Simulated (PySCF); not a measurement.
The group X on SiH2Cl-X is varied. Gas-phase values, no solvent. One relaxed conformer stands for each flexible species; it need not be the lowest. Strings in code marks are SMILES. In the def2 sets, heavy atoms carry core potentials. All members: neutral, multiplicity 1. Level: PBE0-D4/def2-TZVP (PySCF), beside PBE-D3(BJ)/def2-TZVP // PBE0-D4/def2-TZVP (PySCF) at the same geometries. Delta-SCF ions had no search for a lower state.  The removal energy is E(N − 1 electrons) − E(N electrons) at the parent's geometry.

```json
[
 {"species": "`C[S@@](=O)[SiH2]Cl` (O–S–Si–Cl torsion 174°)", "vertical ionisation energy (Delta-SCF), PBE (eV)": "8.66", "vertical ionisation energy (Delta-SCF), PBE0-D4 (eV)": "8.79"},
 {"species": "`CC(=O)[SiH2]Cl` (O–C–Si–Cl torsion 180°)", "vertical ionisation energy (Delta-SCF), PBE (eV)": "9.00", "vertical ionisation energy (Delta-SCF), PBE0-D4 (eV)": "9.27"},
 {"species": "`CS[SiH2]Cl` (C–S–Si–Cl torsion 64°)", "vertical ionisation energy (Delta-SCF), PBE (eV)": "9.27", "vertical ionisation energy (Delta-SCF), PBE0-D4 (eV)": "9.43"},
 {"species": "`O=C[SiH2]Cl` (O–C–Si–Cl torsion 180°)", "vertical ionisation energy (Delta-SCF), PBE (eV)": "9.42", "vertical ionisation energy (Delta-SCF), PBE0-D4 (eV)": "9.71"},
 {"species": "`CC(C)[SiH2]Cl` (C–C–Si–Cl torsion 177°)", "vertical ionisation energy (Delta-SCF), PBE (eV)": "9.68", "vertical ionisation energy (Delta-SCF), PBE0-D4 (eV)": "10.09"},
 {"species": "`Cl[SiH2][GeH3]`", "vertical ionisation energy (Delta-SCF), PBE (eV)": "9.83", "vertical ionisation energy (Delta-SCF), PBE0-D4 (eV)": "10.14"},
 {"species": "`Cl[SiH2]I`", "vertical ionisation energy (Delta-SCF), PBE (eV)": "9.83", "vertical ionisation energy (Delta-SCF), PBE0-D4 (eV)": "withheld"},
 {"species": "`Cl[SiH2]Br`", "vertical ionisation energy (Delta-SCF), PBE (eV)": "10.44", "vertical ionisation energy (Delta-SCF), PBE0-D4 (eV)": "10.90"}
]
```

Question: Fit y = a + b·x, y being the vertical ionisation energy (Delta-SCF) at the first level, to the 7 complete rows by least squares, with x = the PBE value in eV. Give a, b and the rms residual, and predict the withheld value.

Answer: Means of the 7 rows: x̄ = 9.4714, ȳ = 9.7614 eV. Σ(x − x̄)² = 2.0341 and Σ(x − x̄)(y − ȳ) = 2.3964, so b = 1.178 and a = ȳ − b·x̄ = -1.396 eV. The rms residual is 0.056 eV. At x = 9.83 the line gives 10.18 eV. The run for `Cl[SiH2]I` gave 10.12 eV, so the line is off by 0.06 eV, within twice the rms residual.

Codes: PySCF.
